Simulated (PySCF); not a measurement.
BiF3, charge +1, doublet, geometry from GFN2-xTB (such geometries of metal compounds can be far from the true shape) (a state made from the parent by changing its charge; the spin is typed, not shown lowest) (core potentials on Bi).

PySCF was given this input:
```python
from pyscf import gto, scf, dft, solvent

mol = gto.M(
    atom='''
Bi    0.00539053   -0.00444640    0.27764679
F    -1.34126465   -1.02334661   -0.84439520
F    -0.25189486    1.67918462   -0.82226540
F     1.54344688   -0.61483229   -0.89385982
''',
    basis='def2-svp',
    ecp={'Bi': 'def2-svp'},
    charge=1,
    spin=1,
    verbose=4,
)

mf = dft.UKS(mol)
mf.xc = 'm062x'
mf = mf.PCM()
mf.with_solvent.method = 'IEF-PCM'
mf.with_solvent.eps = 1.8819
mf.kernel()
```

Question: What is the computed HOMO energy (M062X/def2-SVP, IEF-PCM(n-hexane) (PySCF))?

Answer: -16.70 eV

Question: What is the computed <S^2> (M062X/def2-SVP, IEF-PCM(n-hexane))?

Answer: 0.787

Question: Estimate the number of basis functions that M062X/def2-SVP, IEF-PCM(n-hexane) returns for this input.

Answer: 68

Question: What Mulliken (on the basis functions themselves) charges in atom order does M062X/def2-SVP, IEF-PCM(n-hexane) give?

Answer: Bi1 1.95, F2 -0.32, F3 -0.32, F4 -0.32

Question: Predict the nuclear repulsion energy from M062X/def2-SVP, IEF-PCM(n-hexane).

Answer: 206.2134 Eh

Question: Estimate the total energy that M062X/def2-SVP, IEF-PCM(n-hexane) returns for this input.

Answer: -513.3251 Eh

These values belong to the state on which the SCF converged, which isn't shown to be the lowest.

Question: Roughly what does it cost on one core?

Answer: about 26 core-seconds (a rough figure).
